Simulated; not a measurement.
Consider the formal exchange of groups at a Ge–Ge bond: `[SiH3][GeH2][GeH2][GeH3]` + `CCO` → `O[CH2][GeH2][SiH3]` + `[CH3][GeH2][GeH3]`.

Isolated molecules relaxed with PBE0-D4/def2-TZVP; ΔE leaves out vibrations. CBS: MP2 limit from def2 TZ/QZ plus the TZ coupled-cluster correction, frozen cores. Functionals use def2-TZVPP. B3LYP here is the variant with VWN-RPA as its local correlation; programs differ in this. For Ge outer-core shells are correlated without core-valence functions, which leaves a few kJ/mol of doubt a bond. Scalar relativity is left out up to krypton. Each species was taken in one conformer, which may not be the lowest.

```json
{"level": "r2SCAN-D4", "ΔE (kcal/mol)": "13.8", "difference from CCSD(T)/CBS": "0.8"}
{"level": "PBE0-D4", "ΔE (kcal/mol)": "14.7", "difference from CCSD(T)/CBS": "1.7"}
{"level": "ωB97X-V", "ΔE (kcal/mol)": "12.9", "difference from CCSD(T)/CBS": "-0.1"}
{"level": "ωB97M-V", "ΔE (kcal/mol)": "13.0", "difference from CCSD(T)/CBS": "0.0"}
{"level": "B2PLYP", "ΔE (kcal/mol)": "12.8", "difference from CCSD(T)/CBS": "-0.2"}
{"level": "r2SCAN", "ΔE (kcal/mol)": "13.6", "difference from CCSD(T)/CBS": "0.6"}
{"level": "B3LYP", "ΔE (kcal/mol)": "12.9", "difference from CCSD(T)/CBS": "-0.1"}
{"level": "HF/def2-TZVPP", "ΔE (kcal/mol)": "13.2", "difference from CCSD(T)/CBS": "0.2"}
{"level": "SCS-MP2/def2-TZVPP", "ΔE (kcal/mol)": "12.1", "difference from CCSD(T)/CBS": "-0.9"}
{"level": "CCSD/def2-TZVPP", "ΔE (kcal/mol)": "12.7", "difference from CCSD(T)/CBS": "-0.3"}
{"level": "CCSD(T)/def2-TZVPP", "ΔE (kcal/mol)": "12.7", "difference from CCSD(T)/CBS": "-0.3"}
{"level": "HF/def2-QZVPP", "ΔE (kcal/mol)": "13.1", "difference from CCSD(T)/CBS": "0.1"}
{"level": "MP2/def2-QZVPP", "ΔE (kcal/mol)": "12.7", "difference from CCSD(T)/CBS": "-0.3"}
{"level": "SCS-MP2/def2-QZVPP", "ΔE (kcal/mol)": "12.2", "difference from CCSD(T)/CBS": "-0.8"}
{"level": "MP2/CBS(def2)", "ΔE (kcal/mol)": "12.9", "difference from CCSD(T)/CBS": "-0.1"}
{"level": "CCSD/CBS(def2)", "ΔE (kcal/mol)": "13.0", "difference from CCSD(T)/CBS": "0.0"}
{"level": "CCSD(T)/CBS", "ΔE (kcal/mol)": "13.0", "difference from CCSD(T)/CBS": "0"}
```

Largest T1 diagnostic among the species: 0.012.

The D4 term adds +1.0 kcal/mol with B3LYP and +0.6 kcal/mol with PBE0; it sums over pairs of atoms, weighted by their polarisabilities, and B3LYP, whose exchange is more repulsive, gets the larger term.

CCSD(T)/CBS has its own doubt, a few kJ/mol and more with outer-core shells, so smaller differences from it don't rank the levels.

Wall times of runs on species here (9 to 14 atoms): PBE0-D4/def2-TZVPP single point (4 runs), 2.2 to 8 s each on 2 to 4 threads, plus one NVIDIA H100 GPU for one of the runs; wB97X-V/def2-TZVPP single point (4 runs), 5.5 to 20 s each on 2 to 4 threads, plus one NVIDIA H100 GPU for one of the runs; PBE0-D4/def2-TZVP relaxation (4 runs), 14 to 31 s each on 2 to 4 threads, plus one NVIDIA H100 GPU for one of the runs; PBE0-D4/def2-TZVP vibrational analysis (3 runs), 63 s to 2.6 min each on 2 to 4 threads, plus one NVIDIA H100 GPU for one of the runs. The processor was Arm Neoverse V2 (where recorded). Some hosts and some GPUs were shared with other jobs. The program was a development build.
